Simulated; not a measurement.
Reactions of `C[SiH]([SiH3])I`.

Computed with an electronic-structure code on PBE0-D4/def2-TZVP structures; ΔE is electronic, products minus reactants. CCSD(T)/CBS adds triple-zeta CCSD(T) − MP2 to the extrapolated MP2 energy (def2 sets, frozen cores). This one scheme is used for every species, atoms too. DFT in def2-TZVPP. No spin–orbit coupling; open shells (•) take unrestricted orbitals. Spin–orbit coupling would lower the free atoms: a little for C, Si; strongly for I. Elements past krypton have def2 core potentials. Bonds to I, Zn are less sure, by a few kJ/mol each and by 10 to 20 or more in all where they break to atoms, as the def2 sets lack core-valence functions. Scalar relativity is left out up to krypton. One conformer a species, not always the lowest.

```
                                                               reaction  r2SCAN-D4 (kJ/mol)  PBE-D4 (kJ/mol)  CCSD/CBS(def2) (kJ/mol)
      `C[SiH]([SiH3])I` + `[NH2][ZnH]` → `C[NH][ZnH]` + `[SiH3][SiH2]I`                  97               93                       96
                   `C[SiH]([SiH3])I` + `C=N` → `C=N[SiH](C)[SiH3]` + HI                  58               61                       65
                    `C[SiH]([SiH3])I` + CH₃OH → `CO[SiH](C)[SiH3]` + HI                   7               15                        9
                               `C[SiH]([SiH3])I` → `[SiH3]I` + `C[SiH]`                 268              259                      243
                `C[SiH]([SiH3])I` → `[CH2]` (triplet) + `[SiH3][SiH2]I`                 462              490                      471
                                   `C[SiH]([SiH3])I` → `[SiH3]C[SiH2]I`                   7               15                        1
                             `C[SiH]([SiH3])I` → C• + 7 H• + I• + 2 Si•                3469             3459                     3441
                          `C[SiH]([SiH3])I` + CH₄ → `C[SiH](C)I` + SiH₄                   6               15                        1
                          `C[SiH]([SiH3])I` + H₂O → `C[SiH](O)I` + SiH₄                 -97              -79                      -97
`C[SiH]([SiH3])I` + `C[Si](O)(F)F` → `C[SiH](C)I` + `O[Si](F)(F)[SiH3]`                  24               21                       23
```

(1) Give the CCSD(T)/CBS values in the same order. (Estimate.)

Largest T1 diagnostic: 0.016, for `[NH2][ZnH]`.

Answers

(1) The calculation gave: 98, 65, 11, 248, 484, 2, 3478, 2, -94, 23 kJ/mol.

Wall times of runs on species here (2 to 15 atoms): PBE-D4/def2-TZVPP single point (20 runs), 0.25 to 5.5 s each on 2 to 4 threads, plus one NVIDIA H100 GPU for one of the runs; r2SCAN-D4/def2-TZVPP single point (20 runs), 0.45 to 10 s each on 2 to 4 threads, plus one NVIDIA H100 GPU for one of the runs; CCSD(T)/def2-TZVPP single point (18 runs), 0.3 s to 22 min each on 2 to 4 threads, plus one NVIDIA H100 GPU for 2 of the runs; PBE0-D4/def2-TZVP vibrational analysis (15 runs), 0.8 s to 2.9 min each on 2 to 4 threads, plus one NVIDIA H100 GPU for one of the runs. They ran on various AMD EPYC, Arm Neoverse and Intel Xeon processors (where recorded). Some hosts and some GPUs were shared, and the program was a development build.
